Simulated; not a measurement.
Consider the redistribution: `C[O][Al]([O]C)[O]C` + `N[SiH2][GeH3]` → `C[O][Al]([NH2])[O]C` + `CO[SiH2][GeH3]`.

Computed with an electronic-structure code on PBE0-D4/def2-TZVP structures; ΔE is electronic, products minus reactants. CBS: MP2 limit from def2 TZ/QZ plus the TZ coupled-cluster correction, frozen cores. Functionals use def2-TZVPP. For Ge outer-core shells are correlated without core-valence functions, which leaves a few kJ/mol of doubt a bond. Scalar relativity is left out up to krypton. Each species was taken in one conformer, which may not be the lowest.

`C[O][Al]([O]C)[O]C`:

Z-matrix (Å, degrees):
```
C
O 1 1.398
H 1 1.095 2 110.0
H 1 1.095 2 110.1 3 118.7
H 1 1.096 2 112.5 3 -120.6
Al 2 1.678 1 134.3 3 120.8
O 6 1.678 2 120.0 1 -180.0
O 6 1.678 2 120.0 1 -0.0
C 7 1.398 6 134.3 2 -0.0
C 8 1.398 6 134.3 2 180.0
H 9 1.095 7 110.1 6 -120.5
H 9 1.096 7 112.5 6 0.1
H 9 1.095 7 110.0 6 120.7
H 10 1.095 8 110.1 6 -120.5
H 10 1.095 8 110.0 6 120.8
H 10 1.096 8 112.5 6 0.1
```

`N[SiH2][GeH3]`:

Cartesian coordinates in Å:
```
N 0.616 -1.646 0.400
Si 0.782 -0.146 -0.430
Ge -1.141 1.180 0.022
H 0.393 -1.653 1.382
H 1.224 -2.415 0.166
H 0.881 -0.448 -1.882
H 1.992 0.661 -0.075
H -1.356 1.311 1.543
H -2.413 0.558 -0.578
H -0.979 2.600 -0.548
```

`C[O][Al]([NH2])[O]C`:

Cartesian coordinates in Å:
```
C -1.534 -0.340 -1.653
O -1.215 -0.797 -0.378
Al -0.079 -0.538 0.833
N -0.216 -1.489 2.302
O 1.179 0.572 0.733
C 1.704 1.508 -0.153
H -1.467 -1.157 -2.380
H -2.562 0.041 -1.673
H -0.873 0.466 -1.994
H -0.929 -2.179 2.468
H 0.407 -1.416 3.087
H 2.728 1.235 -0.434
H 1.117 1.597 -1.075
H 1.740 2.497 0.317
```

`CO[SiH2][GeH3]`:

```xyz
12

C     1.584   -0.821   -0.901
O     1.494    0.025    0.221
Si    0.244    1.070    0.452
Ge   -1.853   -0.051    0.672
H     2.525   -1.370   -0.840
H     0.761   -1.546   -0.927
H     1.574   -0.251   -1.838
H     0.562    1.819    1.692
H     0.145    2.023   -0.693
H    -2.213   -0.841   -0.600
H    -2.972    0.980    0.909
H    -1.849   -1.036    1.853
```

(1) Is it downhill or uphill in electronic energy at CCSD(T)/CBS, and by how much? (Best estimate.)

(2) What do these levels give: CAM-B3LYP-D4, r2SCAN0, HF/def2-SVP, CCSD(T)/def2-SVP, CCSD/def2-TZVPP, CCSD/CBS(def2)? (Estimate.)

Largest T1 diagnostic among the species: 0.012.

## Answers

(1) The program gave: Nearly level: ΔE = +0.02 eV.

(2) The program gave: CAM-B3LYP-D4 0.02, r2SCAN0 0.04, HF/def2-SVP 0.12, CCSD(T)/def2-SVP 0.10, CCSD/def2-TZVPP 0.04, CCSD/CBS(def2) 0.02 eV.

At CCSD(T), def2-SVP lies +0.08 eV from the extrapolated value and def2-TZVPP +0.01 eV. Leaving LDA and LC-ωPBE aside and taking each functional with its dispersion term where it has one, the values, not all of them listed here, spread over 0.03 eV, from B97M-V to PBE-QIDH.

Wall times of runs on species here (10 to 16 atoms): LC-wPBE/def2-TZVPP single point (4 runs), 3 to 8 s each on 2 to 4 threads, plus one NVIDIA H100 GPU for one of the runs; B3LYP-D4/def2-TZVPP single point (4 runs), 6 to 11 s each on 2 to 4 threads, plus one NVIDIA H100 GPU for one of the runs; B97M-V/def2-TZVPP single point (4 runs), 11 to 14 s each on 2 to 4 threads, plus one NVIDIA H100 GPU for one of the runs; PBE0-D4/def2-TZVP vibrational analysis (4 runs), 2.5 to 5.1 min each on 2 to 4 threads, plus one NVIDIA H100 GPU for one of the runs. They ran on various AMD EPYC and Arm Neoverse processors. The hosts and some GPUs were shared, so the times are rough. The program was a development build.
